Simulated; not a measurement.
All-electron atom: Pu in [Rn] 5f6 7s2. Method: Dirac Kohn-Sham, LDA (Slater exchange, Perdew-Wang correlation), spin-unpolarised, spherical densities, finite nucleus; open shells are shared between the two j in proportion to 2j + 1; Fermi nuclear charge, rms radius 5.8948 fm; computed with a radial shooting solver on a logarithmic mesh with Libxc functionals.

Normalised radial functions P(r) = r R(r) (large component), r in bohr:

```
   r/bohr * 5d5/2, o 5f7/2 (the largest magnitude, 1.22, reaches the edge; | marks zero, & curves that meet)
0.0007346                             &
 0.001012                             &
 0.001393                             &
 0.001934                             &
 0.002663                             &
 0.003668                             &
 0.005051                             &
 0.006956                             &
 0.009579                             &
   0.0133                             &
  0.01831                             o*
  0.02522                             o *
  0.03473                             o   *
  0.04782                             |o     *
  0.06586                             |o        *
  0.09143                             |  o       *
   0.1259                             |     &
   0.1734                         *   |        o
   0.2388              *              |         o
   0.3288                 *           |     o
   0.4528                           o |    *
   0.6236                 o           |                       *
   0.8657          o                  |                          *
    1.192          o                  |                *
    1.642               o             |     *
    2.261                    o        |*
    3.114                        o    *
    4.288                          o  *
    5.952                            o*
    8.197                             &
    11.29                             &
```

5d5/2: eigenvalue -101.77 eV, 2 radial nodes at r = 0.154, 0.418 bohr, <r> = 0.856 bohr, 90 % of the charge inside 1.25 bohr. 5f7/2: eigenvalue -1.638 eV, 1 radial node at r = 0.422 bohr, <r> = 1.49 bohr, 90 % of the charge inside 2.50 bohr.

The calculation behind this needed 0.23 s (wall time) on one thread of Arm Neoverse V1. The host was shared with other jobs, which can slow a run.
